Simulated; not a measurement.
Species: Rn4.25+. Configuration: [Hg] 6p(up 1.75, down 0) (fractional occupations, a model configuration). Calculated with a radial shooting solver on a logarithmic mesh with Libxc functionals: scalar-relativistic Kohn-Sham, PBE, spin-polarised, spherical densities, finite nucleus; Fermi nuclear charge, rms radius 5.6915 fm.

Unscreened Slater integrals over Kohn-Sham orbitals (hartree). They are taken over the spin-up orbitals.

F0(6p,6p): 0.43466
F2(6p,6p): 0.24082
F0(6p,6s): 0.46845
G1(6p,6s): 0.29936
F0(6p,5d): 0.52432
F2(6p,5d): 0.18167
G1(6p,5d): 0.062539
G3(6p,5d): 0.057433
F0(6p,5p): 0.53889
F2(6p,5p): 0.15023
G0(6p,5p): 0.026813
G2(6p,5p): 0.036926
F0(6s,6s): 0.51675
F0(6s,5d): 0.60465
G2(6s,5d): 0.11770
F0(6s,5p): 0.62637
G1(6s,5p): 0.054046
F0(5d,5d): 0.84411
F2(5d,5d): 0.44679
F4(5d,5d): 0.30189
F0(5d,5p): 0.92233
F2(5d,5p): 0.47672
G1(5d,5p): 0.58862
G3(5d,5p): 0.36927
F0(5p,5p): 1.0329
F2(5p,5p): 0.55826

Derived for the open shells (J is the average intra-shell exchange parameter used in DFT+U). 6p: J = F2/5 = 0.04816 hartree.

Cost: the calculation behind this needed 0.31 s on one thread (processor not recorded).
